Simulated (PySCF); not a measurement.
Species: NbCpOF2, C5H5F2NbO (singlet state).
SMILES: `[O]=[Nb+]1234([F])([F])<-[cH]5[cH]->1[cH]->2[cH-]->3[cH]->45`

A linear-response calculation (PySCF, def2-SVPD basis, gas phase, vertical, core orbitals frozen in the response) gave these numbers; the functional is withheld.

Orbital energies (eV): HOMO-3 -11.50, HOMO-2 -11.29, HOMO-1 -9.52, HOMO -9.04, LUMO -0.95, LUMO+1 0.00, LUMO+2 0.06.

```
state  E (eV)       f  main configurations (H = HOMO, L = LUMO)
   S1    4.53   0.015                                 H→L (96%)
   S2    4.87   0.013                               H-1→L (94%)
   S3    5.43  0.0077                  H→L+2 (49%), H→L+3 (39%)
   S4    5.45   0.024                               H→L+1 (84%)
   S5    5.68   0.027                  H→L+3 (53%), H→L+2 (32%)
   S6    5.88  0.0026                             H-1→L+1 (89%)
```

Triplets, Tamm–Dancoff:

```
state  E (eV)  λ (nm)  main configurations (H = HOMO, L = LUMO)
   T1    4.17   297.1                                 H→L (95%)
   T2    4.58   270.9                               H-1→L (95%)
   T3    4.85   255.5                               H→L+1 (84%)
   T4    4.88   253.9                               H→L+2 (87%)
```

Vertical ionisation energy by ΔSCF with the same functional: 9.73 eV. Mean static polarisability: 88.4 au.

Question: Which of these was used?
A. PBE
B. B3LYP
C. CAM-B3LYP
D. HF

Answer: C. CAM-B3LYP is range-separated, 19% exact exchange at short range and 65% at long range (ω = 0.33 bohr⁻¹). In this run −ε(HOMO) = 9.04 eV differs from the ΔSCF value by -0.69 eV, and S1 differs from the orbital gap of 8.09 eV by -3.56 eV. The ratio −ε(HOMO)/IP is 0.93. Usual ranges for neutral molecules in this basis: 0.85 to 0.93 with CAM-B3LYP, 0.5 to 0.7 with PBE, 0.67 to 0.83 with B3LYP; with Hartree–Fock the ratio is 1 or more (Koopmans' value less the relaxation energy is the ΔSCF value).

Method: TDDFT CAM-B3LYP/def2-SVPD, vertical, gas phase, core orbitals frozen in the response, def2 core potentials past Kr in PySCF. Isolated species at its PBE0-D3(BJ)/def2-SVP geometry, gas phase. Spin–orbit coupling is left out.

Time: 11 min (grids of density and orbitals included); peak memory 1.5 GiB. Hardware: Intel Xeon at 2.50 GHz, one thread, no GPU, shared host with 64 logical CPUs at a one-minute load of 53.
